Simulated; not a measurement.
Values are calculated unless marked as measured or tabulated.
Neutral californium, 98 electrons, occupied as [Rn] 5f10.5 7s1.5 (fractional occupations, a model configuration). Level of theory: Dirac Kohn-Sham, PBEsol, spin-unpolarised, spherical densities, finite nucleus; open shells are shared between the two j in proportion to 2j + 1; Fermi nuclear charge, rms radius 5.84 fm (estimated from 0.836 A^(1/3) + 0.57 fm) (a radial shooting solver on a logarithmic mesh with Libxc functionals).

Spin-orbit splittings of the eigenvalues, e(l+1/2) - e(l-1/2), with zeta = 2 splitting/(2l+1) and mean radii in bohr:

shell,occ.,splitting (eV),zeta (eV),<r> j=l-1/2,<r> j=l+1/2
2p,6,5263,3509,0.04101,0.05209
3p,6,1233,821.7,0.1250,0.1448
3d,10,240.6,96.23,0.1244,0.1301
4p,6,331.6,221.1,0.2859,0.3241
4d,10,59.53,23.81,0.3183,0.3294
4f,14,16.32,4.662,0.3132,0.3185
5p,6,84.42,56.28,0.6088,0.6897
5d,10,12.53,5.013,0.7585,0.7866
5f,10.5,1.562,0.4462,1.215,1.290
6p,6,12.63,8.421,1.471,1.765

Run time: the calculation behind this took 0.46 s (wall time) on one thread (processor not recorded).
